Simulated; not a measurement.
A set of 12 reactions (redistribution), with CCSD(T)/CBS values in kJ/mol:

```
                                                                                               reaction      ΔE
                                            `OB(Cl)C[SiH3]` + `O/C=C/BF` → `O/C=C/B(O)Cl` + `FBC[SiH3]`     9.1
                          `[OH][Ga]([F])[Br]` + `[NH2][Sn][SH]` → `[OH][Ga]([F])[SH]` + `[NH2][Sn][Br]`   -24.6
                    `BN([SiH3])[SiH2]C` + `C[N]1[CH2][AlH]1` → `[SiH3][N]1[CH2][AlH]1` + `BN(C)[SiH2]C`   -13.8
                                     `[OH][Ga]([F])[Br]` + `CC[Si]O` → `[OH][Ga]([OH])[Br]` + `CC[Si]F`   -12.8
                              `[SiH3][SiH2]SCS` + `BN([SiH3])C=C` → `BN(C=C)[SiH2][SiH3]` + `[SiH3]SCS`     7.1
                      `C[O][Al]([SH])[Br]` + `CC[Si](N)(O)F` → `C[CH2][Al]([SH])[O]C` + `N[Si](O)(F)Br`    77.4
                             `[OH][In]([Cl])[Cl]` + `OB([SiH3])Cl` → `[SiH3][In]([Cl])[Cl]` + `OB(O)Cl`  -165.8
                                                          `[CH3][K]` + `COB(N)S` → `C[O][K]` + `CB(N)S`   -63.8
                                  `N[CH]([SiH3])[GeH3]` + `BC(F)Cl` → `BC([SiH3])Cl` + `N[CH](F)[GeH3]`   -35.1
                `[F][Sn]([F])([F])[GeH3]` + `ClC[SiH2]Br` → `[F][Sn]([F])([F])[Br]` + `ClC[SiH2][GeH3]`    60.0
                                `COB[SiH2][SiH3]` + `[SH][Mg][Cl]` → `[SiH3][SiH2]BCl` + `C[O][Mg][SH]`   130.6
`[CH3][In]([F])[Cl]` + `[NH2][Nb](=[O])([OH])[OH]` → `[CH3][In]([NH2])[Cl]` + `[O]=[Nb]([OH])([OH])[F]`   -53.9
```

Calculated with an electronic-structure code (gas phase, PBE0-D4/def2-TZVP geometries, no zero-point term in ΔE). CCSD(T)/CBS adds triple-zeta CCSD(T) − MP2 to the extrapolated MP2 energy (def2 sets, frozen cores). Double bonds are as drawn, so ΔE can hold a change between cis and trans. DFT in def2-TZVPP. B3LYP here is the variant with VWN-RPA as its local correlation; programs differ in this. Elements past krypton have def2 core potentials. For Br, Ga, Ge, In, K, Mg, Nb, Sn outer-core shells are correlated without core-valence functions, which leaves a few kJ/mol of doubt a bond. Scalar relativity is left out up to krypton. One conformer a species, not always the lowest. Close contacts that the SMILES don't draw, and that count in the energies: Cl···B 2.15 Å in `BC(F)Cl`.

Task: Give the mean, mean absolute and largest difference (level minus CCSD(T)/CBS, kJ/mol) for: r2SCAN-D4, PBE0-D4, B3LYP-D4, ωB97X-V, ωB97M-V, B2PLYP, r2SCAN, B3LYP, HF/def2-TZVPP, CCSD/def2-TZVPP, CCSD(T)/def2-TZVPP, MP2/def2-QZVPP, HF/CBS(def2), CCSD/CBS(def2). (An estimate is asked.)

Result: the program gave:
```tsv
level	mean	mean absolute	largest
r2SCAN-D4	0.0	2.9	-8.8
PBE0-D4	0.5	3.6	-12.1
B3LYP-D4	0.7	3.3	-8.8
ωB97X-V	-0.4	2.2	5.8
ωB97M-V	0.5	3.4	-10.8
B2PLYP	0.4	2.7	-6.0
r2SCAN	-0.1	2.8	-8.9
B3LYP	-0.1	3.6	-9.8
HF/def2-TZVPP	-0.8	7.2	-21.7
CCSD/def2-TZVPP	0.3	3.5	8.1
CCSD(T)/def2-TZVPP	1.2	3.2	10.2
MP2/def2-QZVPP	0.2	2.2	6.4
HF/CBS(def2)	-0.9	7.1	-22.0
CCSD/CBS(def2)	-0.8	1.6	-4.8
```

The largest T1 diagnostic in the set is 0.022, for `[O]=[Nb]([OH])([OH])[F]` (customary mark 0.02).

CCSD(T)/CBS is a level of theory with its own doubt, and the functionals carry their triple-zeta basis error, so these figures describe this set and don't rank the functionals.

Wall times of runs on species here (4 to 16 atoms): PBE0-D4/def2-TZVPP single point (47 runs), 0.75 to 18 s each on 2 to 4 threads, plus one NVIDIA H100 GPU for 5 of the runs; r2SCAN-D4/def2-TZVPP single point (47 runs), 1.1 to 17 s each on 2 to 4 threads, plus one NVIDIA H100 GPU for 5 of the runs; B97M-V/def2-TZVPP single point (39 runs), 1.9 to 29 s each on 2 to 4 threads, plus one NVIDIA H100 GPU for 3 of the runs; CCSD(T)/def2-QZVPP single point (3 runs), 11 to 23 s each on 2 threads, plus one NVIDIA H100 GPU for 2 of the runs; PBE0-D4/def2-TZVP relaxation (47 runs), 5 s to 3.2 min each on 2 to 4 threads, plus one NVIDIA H100 GPU for 5 of the runs; PBE0-D4/def2-TZVP vibrational analysis (38 runs), 14 s to 4.4 min each on 2 to 4 threads, plus one NVIDIA H100 GPU for 3 of the runs. They ran on various AMD EPYC, Arm Neoverse and Intel Xeon processors (where recorded). Some hosts and some GPUs were shared, and the program was a development build.
